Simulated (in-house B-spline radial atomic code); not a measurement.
How G0W0 and RPA depend on the start: At2+

Configuration [Xe] 4f14 5d10 6s2 6p3, highest spin. Computed with a B-spline radial code for spherical atoms: all electrons, scalar-relativistic (spin-free one-electron X2C), finite nucleus, each spin shell either full or empty, empty states to l = 9 with an (l + 1/2)⁻⁴ tail; G0W0 by contour deformation at full frequency.

Without the two-electron picture change, the correlation of inner shells comes somewhat too large for so heavy an element.

Spin-orbit coupling, left out, splits p levels strongly here.

```
            start  mean-field 6p up (eV)  G0W0 (eV)  QP weight  RPA correlation (Eh)
     Hartree-Fock                -28.669    -29.326      0.966               -7.0234
         LDA VWN5                -24.190    -29.014      0.928               -7.4844
              PBE                -24.075    -29.012      0.927               -7.4778
             PBE0                -25.431    -29.100      0.943               -7.3543
           r2SCAN                -24.580    -29.078      0.938               -7.3953
            HSE06                -24.971    -29.092      0.939               -7.3636
  B3LYP (VWN-RPA)                -25.008    -29.102      0.940               -7.3802
             SCAN                -24.639    -29.065      0.939               -7.4011
             TPSS                -24.150    -29.050      0.929               -7.4578
        BHandHLYP                -26.448    -29.181      0.953               -7.2392
        CAM-B3LYP                -26.640          ?          ?                     ?
          LC-wPBE                -28.216    -29.221      0.961               -7.3434
            wB97X                -27.496    -29.199      0.959               -7.3123
           PBEsol                -24.117    -29.007      0.928               -7.4804
             BLYP                -23.753    -29.019      0.925               -7.4794
          r2SCAN0                -25.792          ?          ?                     ?
LDA exchange-only                -23.222    -29.073      0.921               -7.4824
```

(1) What G0W0 level, weight and RPA correlation energy follow from the r2SCAN0 start?

(2) What G0W0 level, weight and RPA correlation energy follow from the CAM-B3LYP start?

(3) How much of the dependence on the start does G0W0 remove?

Results:

(1) G0W0 level -29.132 eV, weight 0.949, RPA correlation -7.2985 hartree.

(2) G0W0 level -29.193 eV, weight 0.953, RPA correlation -7.3333 hartree.

(3) The mean-field levels span 5.45 eV and the G0W0 levels 0.318 eV. Against 26.58 ± 0.05 eV (NIST, semi-empirical) the G0W0 removal energies are off by +2.43 to +2.75 eV, with spin-orbit coupling, Breit and QED terms left out.

Run times: 12 timed runs behind this took 12 to 17 s of wall time each (median 15 s), on one thread (processor not recorded).
